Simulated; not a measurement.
A trace of molecular dynamics of a periodic cell of 26 atoms, H17O8F (contents 8 H2O + 1 HF, density as packed 1.24 g/cm³ with natural masses).

Level of theory: DFT PBEsol, scalar-relativistic, plane waves, PAW. Settings: accuracy low, cutoff 420 eV, k mesh 1x1x1, fermi-dirac smearing 0.02 eV, no spin polarisation.

```json
{"ensemble": "NVT, Langevin thermostat", "set temperature": "500 K", "friction": "0.01 /fs", "seed": "385600"}
```

```
time (fs)      T (K)  potential energy less start (eV)
      0.0        481                             0.000
     10.0     492454                            56.654
     20.0   12455544                            47.582
     30.0   26368173                           202.841
     40.0   58999587                           153.040
     50.0   51357733                           132.644
     60.0   46279472                            68.397
     70.0   38365841                            47.566
     80.0   42661810                            63.264
     90.0   34924808                            85.685
    100.0   58389993                            87.029
    110.0   48863079                            89.974
    120.0  131307068                            80.402
```

Question: Is this trajectory sound?

Answer: The temperature shot up to 1.3e+08 K, far beyond the bath's, so the integration failed: the time step of 5 fs is too long for the fastest motions that this run met, and the later frames carry no physical meaning.

The run took 41 min on 1 thread of Intel(R) Xeon(R) Platinum 8488C (Sapphire Rapids), on a shared host, peak memory 0.46 GiB.
